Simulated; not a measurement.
`CC[O][GeH]([O]C)[O]C` + H₂S → `C[O][GeH]([SH])[O]C` + `CCO`  (ligand exchange at a Ge–O bond)

Computed with an electronic-structure code on PBE0-D4/def2-TZVP structures; ΔE is electronic, products minus reactants. CBS: MP2 limit from def2 TZ/QZ plus the TZ coupled-cluster correction, frozen cores. This one scheme is used for every species. DFT in def2-TZVPP. For Ge outer-core shells are correlated without core-valence functions, which leaves a few kJ/mol of doubt a bond. Scalar relativity is left out up to krypton. One conformer a species, not always the lowest.

```csv
level,ΔE (kJ/mol)
ωB97X-V,-7.2
ωB97M-V,-10.0
CCSD(T)/def2-TZVPP,-3.3
MP2/def2-QZVPP,-8.6
```

(1) What does CCSD(T)/CBS give? (An estimate is asked.)

Largest T1 diagnostic among the species: 0.012.

## Answers

(1) The calculation gave: -7.7 kJ/mol. The listed levels differ from it by 0.5, -2.3, 4.4, -0.9 kJ/mol.

In def2-TZVPP, CCSD(T) changes the Hartree–Fock value by −6.2 kJ/mol (the triples alone add −1.5 kJ/mol) and MP2 changes it by −9.5 kJ/mol.

CCSD(T)/CBS has its own doubt, a few kJ/mol and more with outer-core shells, so smaller differences from it don't rank the levels.

Wall-clock times of runs on species here: PBE0-D4/def2-TZVP vibrational analysis (2 runs), 2.9 to 63 s each. They ran on 2 threads (processor not recorded). Development build of the program.
